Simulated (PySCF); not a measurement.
sodium chloride (ClNa), singlet, geometry from GFN2-xTB (such geometries of metal compounds can be far from the true shape).

Input for PySCF:
```python
from pyscf import gto, scf, dft

mol = gto.M(
    atom='''
Na   -0.000000   -0.000000   -1.363281
Cl    0.000000    0.000000    0.882123
''',
    basis='def2-svp',
    charge=0,
    spin=0,
    verbose=4,
)

mf = dft.RKS(mol)
mf.xc = 'b3lyp'
mf.grids.atom_grid = (99, 590)
mf.grids.prune = None
mf.kernel()
```

Question: What does this run give for the Mulliken (on the basis functions themselves) charges in atom order, HOMO energy, number of basis functions?

Answer: 
* **Mulliken (on the basis functions themselves) charges in atom order**: Na1 0.52, Cl2 -0.52
* **HOMO energy**: -6.02 eV
* **number of basis functions**: 33
